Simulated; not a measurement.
`CC[C](=O)[ZnH]` + `CC(F)S` → `C[CH](F)[ZnH]` + `CCC(=O)S`  (formal exchange of groups at a Zn–C bond)

Isolated molecules relaxed with PBE0-D4/def2-TZVP; ΔE leaves out vibrations. CBS: MP2 limit from def2 TZ/QZ plus the TZ coupled-cluster correction, frozen cores. DFT in def2-TZVPP. B3LYP here is the variant with VWN-RPA as its local correlation; programs differ in this. Scalar relativity is left out up to krypton. One conformer a species, not always the lowest.

| level | ΔE (kJ/mol) | difference from CCSD(T)/CBS |
| --- | --- | --- |
| PBE-D4 | -30.9 | -8.6 |
| r2SCAN-D4 | -33.1 | -10.8 |
| PBE0-D4 | -28.3 | -6.0 |
| B3LYP-D4 | -27.5 | -5.2 |
| ωB97X-V | -24.4 | -2.1 |
| ωB97M-V | -23.6 | -1.3 |
| B2PLYP | -27.2 | -4.9 |
| PBE | -31.3 | -9.0 |
| r2SCAN | -33.1 | -10.8 |
| PBE0 | -28.7 | -6.4 |
| B3LYP | -28.0 | -5.7 |
| HF/def2-TZVPP | -17.4 | 4.9 |
| MP2/def2-TZVPP | -27.6 | -5.3 |
| SCS-MP2/def2-TZVPP | -24.8 | -2.5 |
| CCSD/def2-TZVPP | -21.3 | 1.0 |
| CCSD(T)/def2-TZVPP | -22.6 | -0.3 |
| HF/def2-QZVPP | -16.6 | 5.7 |
| MP2/def2-QZVPP | -27.2 | -4.9 |
| SCS-MP2/def2-QZVPP | -24.3 | -2.0 |
| HF/CBS(def2) | -16.5 | 5.8 |
| MP2/CBS(def2) | -27.3 | -5.0 |
| CCSD/CBS(def2) | -21.0 | 1.3 |
| CCSD(T)/CBS | -22.3 | 0 |

Largest T1 diagnostic among the species: 0.016.

In def2-TZVPP, CCSD(T) changes the Hartree–Fock value by −5.2 kJ/mol (the triples alone add −1.3 kJ/mol) and MP2 by −10.2 kJ/mol.

Wall times of runs on species here (9 to 11 atoms): PBE-D4/def2-TZVPP single point (4 runs), 2.1 to 7 s each on 2 to 4 threads, plus one NVIDIA H100 GPU for one of the runs; PBE0-D4/def2-TZVP vibrational analysis, 4.3 min on 2 threads. They ran on various AMD EPYC, Arm Neoverse and Intel Xeon processors. The hosts and some GPUs were shared with other jobs. The program was a development build.
